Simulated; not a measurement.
The numbers below are computed, except where a source is named.
Effect of the nuclear size on neutral thorium, [Rn] 6d2 7s2. Code: a radial shooting solver on a logarithmic mesh with Libxc functionals. Model: Dirac Kohn-Sham, relativistic LDA (MacDonald-Vosko exchange, VWN5 correlation), spin-unpolarised, spherical densities, finite nucleus; open shells are shared between the two j in proportion to 2j + 1; Fermi nuclear charge, rms radius 5.7848 fm. The rms radius is varied about that value; shifts are against it.

| rms radius (fm) | total energy shift (eV) | density at nucleus (e/bohr^3) | 1s1/2 shift (meV) | 2s1/2 shift (meV) | 6s1/2 shift (meV) | 6p1/2 shift (meV) | 7s1/2 shift (meV) | 6d5/2 shift (meV) | 7p1/2 (empty) shift (meV) |
|---|---|---|---|---|---|---|---|---|---|
| 4.6452 | -108 | 5.767e+06 | -41700 | -6860 | -19.1 | 1.65 | -1.70 | 1.56 | 0.636 |
| 5.3741 | -40.0 | 5.333e+06 | -15500 | -2550 | -7.09 | 0.614 | -0.632 | 0.582 | 0.237 |
| 5.7848 | 0 | 5.126e+06 | 0.000 | 0.000 | 0.000 | 0.000 | 0.000 | 0.000 | 0.000 |
| 6.1955 | 41.4 | 4.941e+06 | 16000 | 2640 | 7.33 | -0.633 | 0.653 | -0.601 | -0.244 |
| 6.7856 | 103 | 4.704e+06 | 39900 | 6570 | 18.3 | -1.57 | 1.63 | -1.50 | -0.608 |

Slopes of the eigenvalues against <r^2> in GHz/fm^2, as finite differences over the two radii next to the reference (eigenvalue slopes, not the field-shift constants of lines): 1s1/2 802000, 2s1/2 132000, 6s1/2 367, 6p1/2 -31.7, 7s1/2 32.7, 6d5/2 -30.1, 7p1/2 (empty) -12.2.

Cost: 5 timed runs behind this took 0.26 s of wall time each, on one thread (processor not recorded).
